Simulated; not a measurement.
All-electron atom: Es14+ in [Hg] 5f4 6p1 (the NIST ground configuration). All-electron calculation, Dirac Kohn-Sham, relativistic LDA (MacDonald-Vosko exchange, VWN5 correlation), spin-unpolarised, spherical densities, finite nucleus; open shells fill j = l - 1/2 first; Fermi nuclear charge, rms radius 5.85 fm (estimated from 0.836 A^(1/3) + 0.57 fm). Program: a radial shooting solver on a logarithmic mesh with Libxc functionals.

Normalised radial functions P(r) = r R(r) (large component), r in bohr:

```
   r/bohr * 6p1/2 (the largest magnitude, 1.14, reaches the edge; | marks zero)
0.0006788                             *
0.0007777                             *
0.0008982                             *
 0.001037                             |*
 0.001198                             |*
 0.001373                             |*
 0.001585                             |*
 0.001831                             |*
 0.002114                             |*
 0.002442                             |*
 0.002797                             |*
  0.00323                             |*
 0.003731                             | *
 0.004309                             | *
 0.004936                             | *
 0.005701                             |  *
 0.006584                             |  *
 0.007604                             |  *
 0.008781                             |   *
  0.01006                             |   *
  0.01162                             |    *
  0.01342                             |    *
   0.0155                             |    *
  0.01775                             |     *
   0.0205                             |     *
  0.02368                             |     *
  0.02735                             |    *
  0.03158                             |   *
  0.03618                             |  *
  0.04179                             |*
  0.04826                            *|
  0.05574                          *  |
  0.06386                        *    |
  0.07375                      *      |
  0.08517                     *       |
  0.09836                     *       |
   0.1136                        *    |
   0.1301                           * |
   0.1503                             |  *
   0.1736                             |       *
   0.2005                             |          *
   0.2297                             |          *
   0.2652                             |       *
   0.3063                             | *
   0.3538                       *     |
   0.4086                *            |
   0.4681             *               |
   0.5406               *             |
   0.6243                      *      |
    0.721                             |   *
    0.826                             |             *
    0.954                             |                      *
    1.102                             |                          *
    1.272                             |                         *
    1.469                             |                    *
    1.684                             |             *
    1.944                             |       *
    2.245                             |   *
    2.593                             |*
    2.971                             *
    3.431                             *
    3.963                             *
```

6p1/2: eigenvalue -253.43 eV, 4 radial nodes at r = 0.0462, 0.137, 0.315, 0.688 bohr, <r> = 1.18 bohr, 90 % of the charge inside 1.64 bohr.

Time and hardware: the run behind this took 0.21 s (wall time) on one thread (processor not recorded).
